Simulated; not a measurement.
The numbers below are computed, except where a source is named.
Cm LXXXIX, 8 electrons, occupied as [He] 2s2 2p4.

Code: a radial shooting solver on a logarithmic mesh with Libxc functionals. Model: scalar-relativistic Kohn-Sham, BLYP, spin-polarised, spherical densities, finite nucleus; open shells are filled with parallel spins first (spin-orbit coupling, left out, can overturn this in heavy ions); Fermi nuclear charge, rms radius 5.8153 fm.

Energy parts (Ry):
total: -35685.3120
kinetic: 46360.6226
electron-nucleus: -83273.3711
Hartree: 1553.2699
exchange-correlation: -325.8333

Orbitals (lengths in bohr, moments of r in powers of bohr; <r^-3> diverges for s and p1/2):
| orbital | occ. | eigenvalue (Ry) | <r^-3> | <r^4> |
|---|---|---|---|---|
| 1s up | 1 | -10236.00 | - | 1.544e-07 |
| 1s down | 1 | -10232.75 | - | 1.542e-07 |
| 2s up | 1 | -2508.787 | - | 0.00001893 |
| 2s down | 1 | -2503.228 | - | 0.00001900 |
| 2p up | 3 | -2187.357 | 60340 | 0.00001725 |
| 2p down | 1 | -2181.147 | 60240 | 0.00001735 |

The highest occupied level is 2p down at -29676 eV. Spin moment in Bohr magnetons: 2.

Run time: the run behind this took 0.09 s of wall time on one thread (processor not recorded).
